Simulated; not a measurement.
A set of 12 reactions (ligand exchange), with CCSD(T)/CBS values in kJ/mol:

| reaction | ΔE |
| --- | --- |
| `N=[C](S)[GeH3]` + `NBS` → `NB[S][GeH3]` + `N=CS` | -59.8 |
| `[CH3][Al]([SiH3])[O][SiH3]` + HCl → `[CH3][Al]([SiH3])[Cl]` + `O[SiH3]` | -6.0 |
| `C[SiH](C)[AlH][NH2]` + `O[SiH3]` → `C[SiH](C)O[SiH3]` + `[NH2][AlH2]` | -126.1 |
| `C=N[SiH2]Br` + H–F → `C=N[SiH2]F` + HBr | -46.6 |
| `P[PH][GaH2]` + `[NH2][ZnH]` → `P[NH][ZnH]` + `[PH2][GaH2]` | 20.6 |
| `C[Si](O)(F)[SiH3]` + `NN[SiH3]` → `NN([SiH3])[SiH3]` + `C[SiH](O)F` | -66.5 |
| `C[NH][AlH][O][SiH3]` + `O[SiH3]` → `[SiH3][O][AlH][O][SiH3]` + CH₃NH₂ | -70.5 |
| `C[NH][AlH][F]` + HBr → `[F][AlH][Br]` + CH₃NH₂ | -68.8 |
| `BN(C)BC` + `NCF` → `CBNCF` + `BNC` | -38.1 |
| `[NH2][Al]([F])[SiH3]` + H₂S → `[F][Al]([SiH3])[SH]` + NH₃ | -20.6 |
| `S[SiH2][SeH]` + H₂Se → `[SeH][SeH]` + `[SiH3]S` | 67.1 |
| `F[CH]([SiH3])[GeH3]` + `O=CO` → `O=C[O][GeH3]` + `FC[SiH3]` | -53.1 |

Isolated molecules relaxed with PBE0-D4/def2-TZVP; ΔE leaves out vibrations. CCSD(T)/CBS is the MP2 limit (def2-TZVPP, def2-QZVPP) plus CCSD(T) − MP2 in def2-TZVPP, frozen cores. This one scheme is used for every species. DFT in def2-TZVPP. B3LYP here is the variant with VWN-RPA as its local correlation; programs differ in this. For Br, Ga, Ge, Se outer-core shells are correlated without core-valence functions, which leaves a few kJ/mol of doubt a bond. Scalar relativity is left out up to krypton. Each species was taken in one conformer, which may not be the lowest.

(1) Give the mean, mean absolute and largest difference (level minus CCSD(T)/CBS, kJ/mol) for: r2SCAN-D4, PBE0-D4, B3LYP-D4, ωB97X-V, ωB97M-V, PBE, PBE0, HF/def2-TZVPP, MP2/def2-TZVPP, SCS-MP2/def2-TZVPP, CCSD/def2-TZVPP, MP2/def2-QZVPP, SCS-MP2/def2-QZVPP, MP2/CBS(def2). (An estimate is asked.)

The largest T1 diagnostic in the set is 0.016, for `O=CO` (customary mark 0.02).

CCSD(T)/CBS is a level of theory with its own doubt, and the functionals carry their triple-zeta basis error, so these figures describe this set and don't rank the functionals.

## Answers

(1) The program gave:
```tsv
level	mean	mean absolute	largest
r2SCAN-D4	-0.4	3.5	8.5
PBE0-D4	1.9	6.3	17.8
B3LYP-D4	-2.2	5.1	-10.9
ωB97X-V	-2.2	3.9	-11.1
ωB97M-V	-2.7	3.4	-9.4
PBE	2.9	9.1	27.3
PBE0	0.5	6.5	19.0
HF/def2-TZVPP	-14.2	14.9	-44.7
MP2/def2-TZVPP	-1.2	2.8	-10.4
SCS-MP2/def2-TZVPP	-3.8	5.7	-11.5
CCSD/def2-TZVPP	-2.5	4.4	-14.0
MP2/def2-QZVPP	-1.0	3.0	-10.0
SCS-MP2/def2-QZVPP	-3.6	4.8	-11.0
MP2/CBS(def2)	-0.4	3.9	-8.7
```

Wall times of runs on species here (2 to 15 atoms): PBE0-D4/def2-TZVPP single point (44 runs), 0.15 to 7 s each on 2 to 4 threads, plus one NVIDIA H100 GPU for one of the runs; B97M-V/def2-TZVPP single point (36 runs), 0.45 to 13 s each on 2 to 4 threads; MP2/def2-QZVPP single point (33 runs), 2.8 to 39 s each on 2 to 4 threads, plus one NVIDIA H100 GPU for one of the runs; PBE0-D4/def2-TZVP vibrational analysis (36 runs), 1.2 s to 3 min each on 2 to 4 threads. They ran on various AMD EPYC, Arm Neoverse and Intel Xeon processors (where recorded). Some hosts and some GPUs were shared with other jobs. The program was a development build.
